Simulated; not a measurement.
Consider the ligand exchange at a B–C bond: `BCBCC` + H₂S → `CCBS` + `BC`.

Isolated molecules relaxed with PBE0-D4/def2-TZVP; ΔE leaves out vibrations. CCSD(T)/CBS is the MP2 limit (def2-TZVPP, def2-QZVPP) plus CCSD(T) − MP2 in def2-TZVPP, frozen cores. This one scheme is used for every species. DFT in def2-TZVPP. B3LYP here is the variant with VWN-RPA as its local correlation; programs differ in this. One conformer a species, not always the lowest.

| level | ΔE (kJ/mol) | difference from CCSD(T)/CBS |
| --- | --- | --- |
| PBE-D4 | -79.2 | -3.8 |
| PBE0-D4 | -77.7 | -2.3 |
| B3LYP-D4 | -77.8 | -2.4 |
| ωB97X-V | -75.0 | 0.4 |
| ωB97M-V | -73.9 | 1.5 |
| B2PLYP | -79.4 | -4.0 |
| r2SCAN | -79.5 | -4.1 |
| PBE0 | -78.7 | -3.3 |
| B3LYP | -79.1 | -3.7 |
| MP2/def2-TZVPP | -78.5 | -3.1 |
| CCSD/def2-TZVPP | -74.6 | 0.8 |
| HF/def2-QZVPP | -75.2 | 0.2 |
| MP2/def2-QZVPP | -77.7 | -2.3 |
| SCS-MP2/def2-QZVPP | -76.9 | -1.5 |
| MP2/CBS(def2) | -77.8 | -2.4 |
| CCSD/CBS(def2) | -73.9 | 1.5 |
| CCSD(T)/CBS | -75.4 | 0 |

Largest T1 diagnostic among the species: 0.012.

CCSD(T)/CBS has its own doubt, a few kJ/mol and more with outer-core shells, so smaller differences from it don't rank the levels.

Wall-clock times of runs on species here (3 to 15 atoms): PBE0-D4/def2-TZVPP single point (4 runs), 0.25 to 4.3 s each on 2 to 4 threads; PBE0-D4/def2-TZVP vibrational analysis (3 runs), 2.9 s to 4.3 min each on 2 threads. The processor was Arm Neoverse V1 (where recorded). Some hosts were shared, and the program was a development build.
